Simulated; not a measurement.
Results of a calculation; reference values are marked as such.
All-electron atom: neutral americium in [Rn] 5f7 7s2.

Code: a radial shooting solver on a logarithmic mesh with Libxc functionals. Model: scalar-relativistic Kohn-Sham, MS2 meta-GGA, spin-polarised, spherical densities, finite nucleus; open shells are filled with parallel spins first (spin-orbit coupling, left out, can overturn this in heavy ions); meta-GGA in the generalised Kohn-Sham scheme; Fermi nuclear charge, rms radius 5.9048 fm.

Energy parts (Ry):
| part | energy |
|---|---|
| total | -60731.6349 |
| kinetic | 72320.0749 |
| electron-nucleus | -154571.1105 |
| Hartree | 22516.4973 |
| exchange-correlation | -997.0965 |

Orbitals (lengths in bohr, moments of r in powers of bohr; r(max) is where P^2 peaks; r(90%) holds 90 % of the orbital's charge):
[
 {"orbital": "1s up", "occ.": "1", "eigenvalue (Ry)": "-9222.012", "r(max)": "0.007657", "<r>": "0.01301", "r(90%)": "0.0242"},
 {"orbital": "1s down", "occ.": "1", "eigenvalue (Ry)": "-9222.012", "r(max)": "0.007657", "<r>": "0.01301", "r(90%)": "0.0242"},
 {"orbital": "2s up", "occ.": "1", "eigenvalue (Ry)": "-1746.748", "r(max)": "0.04592", "<r>": "0.05457", "r(90%)": "0.0854"},
 {"orbital": "2s down", "occ.": "1", "eigenvalue (Ry)": "-1746.746", "r(max)": "0.04592", "<r>": "0.05457", "r(90%)": "0.0854"},
 {"orbital": "2p up", "occ.": "3", "eigenvalue (Ry)": "-1434.712", "r(max)": "0.03962", "<r>": "0.05131", "r(90%)": "0.0840"},
 {"orbital": "2p down", "occ.": "3", "eigenvalue (Ry)": "-1434.710", "r(max)": "0.03962", "<r>": "0.05131", "r(90%)": "0.0840"},
 {"orbital": "3s up", "occ.": "1", "eigenvalue (Ry)": "-445.9323", "r(max)": "0.1302", "<r>": "0.1408", "r(90%)": "0.207"},
 {"orbital": "3s down", "occ.": "1", "eigenvalue (Ry)": "-445.8943", "r(max)": "0.1302", "<r>": "0.1408", "r(90%)": "0.207"},
 {"orbital": "3p up", "occ.": "3", "eigenvalue (Ry)": "-359.8130", "r(max)": "0.1338", "<r>": "0.1458", "r(90%)": "0.218"},
 {"orbital": "3p down", "occ.": "3", "eigenvalue (Ry)": "-359.7675", "r(max)": "0.1338", "<r>": "0.1458", "r(90%)": "0.218"},
 {"orbital": "3d up", "occ.": "5", "eigenvalue (Ry)": "-288.5793", "r(max)": "0.1096", "<r>": "0.1329", "r(90%)": "0.206"},
 {"orbital": "3d down", "occ.": "5", "eigenvalue (Ry)": "-288.5393", "r(max)": "0.1096", "<r>": "0.1329", "r(90%)": "0.206"},
 {"orbital": "4s up", "occ.": "1", "eigenvalue (Ry)": "-115.9574", "r(max)": "0.2896", "<r>": "0.3039", "r(90%)": "0.434"},
 {"orbital": "4s down", "occ.": "1", "eigenvalue (Ry)": "-115.9295", "r(max)": "0.2896", "<r>": "0.3039", "r(90%)": "0.434"},
 {"orbital": "4p up", "occ.": "3", "eigenvalue (Ry)": "-87.80968", "r(max)": "0.3108", "<r>": "0.3285", "r(90%)": "0.474"},
 {"orbital": "4p down", "occ.": "3", "eigenvalue (Ry)": "-87.78500", "r(max)": "0.3108", "<r>": "0.3285", "r(90%)": "0.474"},
 {"orbital": "4d up", "occ.": "5", "eigenvalue (Ry)": "-60.65459", "r(max)": "0.3136", "<r>": "0.3404", "r(90%)": "0.503"},
 {"orbital": "4d down", "occ.": "5", "eigenvalue (Ry)": "-60.62080", "r(max)": "0.3137", "<r>": "0.3404", "r(90%)": "0.503"},
 {"orbital": "4f up", "occ.": "7", "eigenvalue (Ry)": "-32.41761", "r(max)": "0.2710", "<r>": "0.3339", "r(90%)": "0.515"},
 {"orbital": "4f down", "occ.": "7", "eigenvalue (Ry)": "-32.35989", "r(max)": "0.2711", "<r>": "0.3338", "r(90%)": "0.515"},
 {"orbital": "5s up", "occ.": "1", "eigenvalue (Ry)": "-25.99550", "r(max)": "0.5973", "<r>": "0.6278", "r(90%)": "0.884"},
 {"orbital": "5s down", "occ.": "1", "eigenvalue (Ry)": "-25.84305", "r(max)": "0.5967", "<r>": "0.6264", "r(90%)": "0.882"},
 {"orbital": "5p up", "occ.": "3", "eigenvalue (Ry)": "-17.23272", "r(max)": "0.6652", "<r>": "0.7077", "r(90%)": "1.01"},
 {"orbital": "5p down", "occ.": "3", "eigenvalue (Ry)": "-17.02876", "r(max)": "0.6637", "<r>": "0.7054", "r(90%)": "1.00"},
 {"orbital": "5d up", "occ.": "5", "eigenvalue (Ry)": "-8.27933", "r(max)": "0.7477", "<r>": "0.8256", "r(90%)": "1.20"},
 {"orbital": "5d down", "occ.": "5", "eigenvalue (Ry)": "-8.00962", "r(max)": "0.7441", "<r>": "0.8225", "r(90%)": "1.20"},
 {"orbital": "6s up", "occ.": "1", "eigenvalue (Ry)": "-3.81238", "r(max)": "1.266", "<r>": "1.386", "r(90%)": "1.97"},
 {"orbital": "6s down", "occ.": "1", "eigenvalue (Ry)": "-3.55167", "r(max)": "1.273", "<r>": "1.405", "r(90%)": "2.00"},
 {"orbital": "6p up", "occ.": "3", "eigenvalue (Ry)": "-1.76031", "r(max)": "1.524", "<r>": "1.735", "r(90%)": "2.51"},
 {"orbital": "6p down", "occ.": "3", "eigenvalue (Ry)": "-1.56734", "r(max)": "1.543", "<r>": "1.772", "r(90%)": "2.58"},
 {"orbital": "7s up", "occ.": "1", "eigenvalue (Ry)": "-0.30096", "r(max)": "3.381", "<r>": "3.999", "r(90%)": "5.90"},
 {"orbital": "5f up", "occ.": "7", "eigenvalue (Ry)": "-0.27845", "r(max)": "0.9599", "<r>": "1.336", "r(90%)": "2.19"},
 {"orbital": "7s down", "occ.": "1", "eigenvalue (Ry)": "-0.26604", "r(max)": "3.653", "<r>": "4.307", "r(90%)": "6.34"}
]

The highest occupied level is 7s down at -3.620 eV. The density falls to 0.001 e/bohr^3 at r = 5.22 bohr. Spin moment in Bohr magnetons: 7. For comparison, the ionisation energy in NIST's Atomic Spectra Database is 5.974 eV (measured). In exact Kohn-Sham theory the highest level is minus the ionisation energy, but local and semilocal functionals leave it too shallow, through self-interaction and a potential that decays too fast; potentials with the right tail come closer. The spin density at the nucleus is 54.49 e/bohr^3 (1s 0.24, 2s -2.34, 3s -24.91, 4s 21.84, 5s -56.09, 6s 76.94, 7s 38.80). Summed over all electrons, <r^2> = 96.70 bohr^2, which gives a Langevin (diamagnetic) susceptibility term of -76.6 x 10^-6 cm^3/mol. The electron density at the nucleus is 8.747e+06 e/bohr^3 (large components only).

Cost: the calculation behind this took 0.52 s on one thread (processor not recorded).
